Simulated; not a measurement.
Problem. These are the eigenvalues of the occupied orbitals of an atom or ion with whole-number occupations (hartree). All-electron calculation, Dirac Kohn-Sham, PBE, spin-unpolarised, spherical densities, point nucleus. Program: a radial shooting solver on a logarithmic mesh with Libxc functionals.

orbital  eigenvalue
1s1/2     -8263.611
2s1/2     -1728.955
2p1/2     -1674.087
2p3/2     -1124.282
3s1/2     -468.8067
3p1/2     -445.3429
3p3/2     -310.8743
3d3/2     -280.2917
3d5/2     -259.3851
4s1/2     -137.9749
4p1/2     -126.9985
4p3/2     -87.98225
4d3/2     -72.91478
4d5/2     -67.12366
4f5/2     -47.44203
4f7/2     -45.70918
5s1/2     -38.16814
5p1/2     -33.27158
5p3/2     -21.66096
5d3/2     -15.13321
5d5/2     -13.58856
6s1/2      -8.18281
6p1/2      -6.31368
5f5/2      -5.75337
5f7/2      -5.39442
6p3/2      -3.53783
6d3/2      -1.43156
6d5/2      -1.17722
7s1/2      -1.02112
7p1/2      -0.54145
7p3/2      -0.20079

Which element is it, and in what charge state? The configuration may be excited. Open shells, if any, fill j = l - 1/2 first.

Solution. Z = 118, oganesson, charge 0: Og in [Rn] 5f14 6d10 7s2 7p6. The list shows which subshells hold electrons but not how many an open one holds; the 1s level, -8263.6 hartree, gives Z - s = 128.6 by -(Z - s)^2/2, which with screening and relativity narrows Z to a few neighbours, and the depths of the outer levels then fix element, charge and occupations together.

The run behind this needed 3.6 s (wall time) on one thread (processor not recorded).
